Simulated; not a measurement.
**Nudged elastic band run: BCl$_{2}$FH$_{2}$O**

Input:

```yaml
crystal:
  periodic: [false, false, false]
  atoms:
    - { symbol: B, position_ang: [0.06964, 0.3242, 0.08243] }
    - { symbol: Cl, position_ang: [-0.035348, 0.890107, 1.75123] }
    - { symbol: Cl, position_ang: [1.55012, 0.517641, -0.838514] }
    - { symbol: F, position_ang: [-1.034195, 0.019012, -0.543023] }
    - { symbol: O, position_ang: [0.316061, -2.008482, 0.620867] }
    - { symbol: H, position_ang: [-0.40368, -2.50779, 0.256257] }
    - { symbol: H, position_ang: [0.358403, -2.229587, 1.543052] }
basis:
  gaussian: { orbitals: "6-31G*" }
hamiltonian:
  xc: hf
neb:
  order_check: false
  images: 5
  f_tol: 0.05
  max_iterations: 60
  final_atoms:
    - { symbol: B, position_ang: [0.00402551, -0.48217848, -0.83971667] }
    - { symbol: Cl, position_ang: [0.77426513, -0.79435072, 3.61599777] }
    - { symbol: Cl, position_ang: [1.08544613, 0.89736909, -0.8851964] }
    - { symbol: F, position_ang: [-0.59945136, -0.868255, -1.93862283] }
    - { symbol: O, position_ang: [-0.19813155, -1.13035302, 0.31566121] }
    - { symbol: H, position_ang: [-0.79870362, -1.8626148, 0.2381588] }
    - { symbol: H, position_ang: [0.55355076, -0.75451608, 2.36601712] }
  initial_path:
    images:
      - { positions_ang: [[0.06964, 0.3242, 0.08243], [-0.035348, 0.890107, 1.75123], [1.55012, 0.517641, -0.838514], [-1.034195, 0.019012, -0.543023], [0.316061, -2.008482, 0.620867], [-0.40368, -2.50779, 0.256257], [0.358403, -2.229587, 1.543052]] }
      - { positions_ang: [[0.04235047, 0.21624644, 0.05638328], [-0.02663157, 0.58926681, 1.90557032], [1.56577301, 0.35579048, -0.86825922], [-1.07482305, 0.00781629, -0.5800952], [0.33539679, -1.86533532, 0.59186323], [-0.35198581, -2.41956049, 0.20292789], [0.33092117, -1.87912321, 1.56390871]] }
      - { positions_ang: [[0.01506095, 0.10829288, 0.03033656], [-0.01791514, 0.28842662, 2.05991064], [1.58142601, 0.19393996, -0.89800445], [-1.1154511, -0.00337942, -0.61716741], [0.35473257, -1.72218864, 0.56285945], [-0.30029163, -2.33133098, 0.14959878], [0.30343933, -1.52865942, 1.58476542]] }
      - { positions_ang: [[-0.01222858, 0.00033931, 0.00428984], [-0.00919871, -0.01241357, 2.21425097], [1.59707902, 0.03208944, -0.92774967], [-1.15607915, -0.01457513, -0.65423961], [0.37406836, -1.57904195, 0.53385568], [-0.24859744, -2.24310147, 0.09626966], [0.2759575, -1.17819563, 1.60562213]] }
      - { positions_ang: [[-0.00681055, -0.16049995, -0.27704566], [0.2519559, -0.27305928, 2.6814999], [1.42653472, 0.32051599, -0.91356525], [-0.97053655, -0.29913509, -1.08236735], [0.18333506, -1.42947897, 0.46112419], [-0.43196617, -2.11627258, 0.14356604], [0.36848858, -1.03696911, 1.85908713]] }
      - { positions_ang: [[-0.00139252, -0.32133921, -0.55838117], [0.51311052, -0.533705, 3.14874884], [1.25599043, 0.60894254, -0.89938082], [-0.78499396, -0.58369505, -1.51049509], [-0.00739824, -1.27991599, 0.3883927], [-0.61533489, -1.98944369, 0.19086242], [0.46101967, -0.89574259, 2.11255213]] }
      - { positions_ang: [[0.00402551, -0.48217848, -0.83971667], [0.77426513, -0.79435072, 3.61599777], [1.08544613, 0.89736909, -0.8851964], [-0.59945136, -0.868255, -1.93862283], [-0.19813155, -1.13035302, 0.31566121], [-0.79870362, -1.8626148, 0.2381588], [0.55355076, -0.75451608, 2.36601712]] }
```

Command:

```bash
$ dft run input.yaml --threads 1 --pin off --max-ram 2048MiB --backend cpu --events-out ev --progress --plain --runs-dir out
```

Output, in part (warnings, iteration lines, the closing report on the highest movable image, with atoms numbered from 0):

```
NEB end point (image 0): max|allowed force component| = 2.823e-2 eV/Å (the criterion of neb.relax_end_points is 1.000e-2)
NEB end point (image 6): max|allowed force component| = 2.947e-2 eV/Å (the criterion of neb.relax_end_points is 1.000e-2)
NEB iter   1: max|band force component| = 9.780e0 eV/Å  barrier→ = 3.8732 eV  barrier← = 4.5168 eV  Δτ_max = 0.1972 Å  (245 SCF iters)
NEB iter   2: max|band force component| = 4.482e0 eV/Å  barrier→ = 2.4531 eV  barrier← = 3.0967 eV  Δτ_max = 0.2000 Å  (172 SCF iters)
NEB iter   3: max|band force component| = 3.693e0 eV/Å  barrier→ = 1.6244 eV  barrier← = 2.2680 eV  Δτ_max = 0.2000 Å  (163 SCF iters)
NEB iter   4: max|band force component| = 7.295e0 eV/Å  barrier→ = 1.2385 eV  barrier← = 1.8821 eV  Δτ_max = 0.1008 Å  (165 SCF iters)
NEB iter   5: max|band force component| = 2.799e0 eV/Å  barrier→ = 1.1607 eV  barrier← = 1.8043 eV  Δτ_max = 0.1986 Å  (160 SCF iters)
NEB iter   6: max|band force component| = 3.618e0 eV/Å  barrier→ = 1.2566 eV  barrier← = 1.9002 eV  Δτ_max = 0.0975 Å  (164 SCF iters)
NEB iter   7: max|band force component| = 1.783e0 eV/Å  barrier→ = 1.1997 eV  barrier← = 1.8433 eV  Δτ_max = 0.0984 Å  (158 SCF iters)
NEB iter   8: max|band force component| = 1.067e0 eV/Å  barrier→ = 1.1907 eV  barrier← = 1.8343 eV  Δτ_max = 0.0874 Å  (157 SCF iters)
NEB iter   9: max|band force component| = 4.636e-1 eV/Å  barrier→ = 1.1987 eV  barrier← = 1.8422 eV  CI = image 2  Δτ_max = 0.1015 Å  (160 SCF iters)
NEB iter  10: max|band force component| = 3.848e-1 eV/Å  barrier→ = 1.2012 eV  barrier← = 1.8447 eV  CI = image 2  Δτ_max = 0.1004 Å  (166 SCF iters)
NEB iter  11: max|band force component| = 1.660e0 eV/Å  barrier→ = 1.1996 eV  barrier← = 1.8431 eV  CI = image 2  Δτ_max = 0.0499 Å  (150 SCF iters)
NEB iter  12: max|band force component| = 3.793e-1 eV/Å  barrier→ = 1.1986 eV  barrier← = 1.8422 eV  CI = image 2  Δτ_max = 0.0702 Å  (151 SCF iters)
NEB iter  13: max|band force component| = 9.552e-2 eV/Å  barrier→ = 1.1984 eV  barrier← = 1.8420 eV  CI = image 2  Δτ_max = 0.0428 Å  (146 SCF iters)
NEB iter  14: max|band force component| = 5.960e-2 eV/Å  barrier→ = 1.1984 eV  barrier← = 1.8420 eV  CI = image 2  Δτ_max = 0.0149 Å  (144 SCF iters)
NEB iter  15: max|band force component| = 2.755e-2 eV/Å  barrier→ = 1.1984 eV  barrier← = 1.8419 eV  CI = image 2  Δτ_max = 0.0000 Å  (310 SCF iters)
Total energy: -30455.22080896 eV, -1119.2087214393 hartree
Atom 0 at     0.138484    -0.353796    -0.212249 Å, force     0.005350     0.007178    -0.001975 eV/Å
Atom 1 at     0.029112     0.212050     2.313714 Å, force    -0.001241     0.000797     0.004486 eV/Å
Atom 2 at     1.560952     0.432487    -0.799565 Å, force    -0.002154    -0.002484    -0.000976 eV/Å
Atom 3 at    -1.053813    -0.133789    -0.669163 Å, force    -0.001125    -0.003639    -0.001749 eV/Å
Atom 4 at     0.298534    -1.663890     0.439637 Å, force    -0.002648     0.000257     0.001726 eV/Å
Atom 5 at    -0.489293    -2.204974     0.358980 Å, force    -0.000801     0.000567    -0.000734 eV/Å
Atom 6 at     0.337025    -1.282986     1.440947 Å, force     0.002618    -0.002676    -0.000778 eV/Å
Dipole moment:    -0.147250    -1.003127    -0.764318 e Å
```

It converged. Neighbouring images differ by up to 1.6 eV, so the band resolves the path poorly. A vibrational analysis at the climbing image gives one clearly imaginary mode, 673i cm⁻¹: a first-order saddle point. The orbitals stay closed-shell, which can raise the energy where a bond breaks towards radicals; this wasn't checked here.

Final band (atoms are numbered from 1 in the order of the input):

| image | path coordinate (Å) | energy (kcal/mol) | B1–Cl2 (Å) | O5–H7 (Å) | B1–O5 (Å) |
| --- | --- | --- | --- | --- | --- |
| 0 | 0.00 | 0.0 | 1.77 | 0.95 | 2.41 |
| 1 | 0.88 | 0.3 | 1.86 | 0.96 | 1.67 |
| 2 | 1.77 | 27.6 | 2.59 | 1.07 | 1.47 |
| 3 | 2.65 | -9.5 | 3.19 | 2.01 | 1.35 |
| 4 | 3.53 | -13.6 | 3.86 | 2.34 | 1.34 |
| 5 | 4.41 | -14.5 | 4.32 | 2.24 | 1.34 |
| 6 | 5.30 | -14.8 | 4.53 | 2.22 | 1.34 |

Time of the run: 120 s on 1 thread of Arm Neoverse V2, on a shared host, peak memory 0.17 GiB.
